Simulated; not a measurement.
`[F][Al]1[CH2][SiH]1Cl` + `[SiH]Cl` → `Cl[SiH]1[CH2][AlH]1` + `F[Si]Cl`  (redistribution)

Isolated molecules relaxed with PBE0-D4/def2-TZVP; ΔE leaves out vibrations. CCSD(T)/CBS is the MP2 limit (def2-TZVPP, def2-QZVPP) plus CCSD(T) − MP2 in def2-TZVPP, frozen cores. This one scheme is used for every species. DFT in def2-TZVPP.

| level | ΔE (kcal/mol) |
| --- | --- |
| BLYP | -2.1 |
| HF/CBS(def2) | -2.4 |

What does CCSD(T)/CBS give? (An estimate is asked.)

The calculation gave: -1.8 kcal/mol. The listed levels differ from it by -0.3, -0.6 kcal/mol.

What do rigid-rotor, harmonic-oscillator terms from PBE0-D4/def2-TZVP frequencies (298.15 K, 1 bar) make of the CCSD(T)/CBS value? (Best estimate.)

The calculation gave: ΔZPE = -0.3 kcal/mol, ΔH = -2.2 kcal/mol, ΔS = 2 J/(mol·K), ΔG = -2.4 kcal/mol.

Largest T1 diagnostic among the species: 0.014.

At CCSD(T), def2-SVP lies +3.4 kcal/mol from the extrapolated value and def2-TZVPP +0.6 kcal/mol. Leaving LDA and LC-ωPBE aside and taking each functional with its dispersion term where it has one, the values, not all of them listed here, spread over 2.2 kcal/mol, from B97M-V to B2PLYP. LDA lies −1.6 kcal/mol from PBE without D4.

CCSD(T)/CBS has its own doubt, a few kJ/mol and more with outer-core shells, so smaller differences from it don't rank the levels.

Wall-clock times of runs on species here (3 to 8 atoms): CCSD(T)/def2-SVP single point (4 runs), 0.51 to 2.4 s each; PBE0-D4/def2-TZVP vibrational analysis (4 runs), 9.5 s to 2.4 min each. They ran on 2 threads of various AMD EPYC and Arm Neoverse processors (where recorded). Some hosts were shared, and the program was a development build.
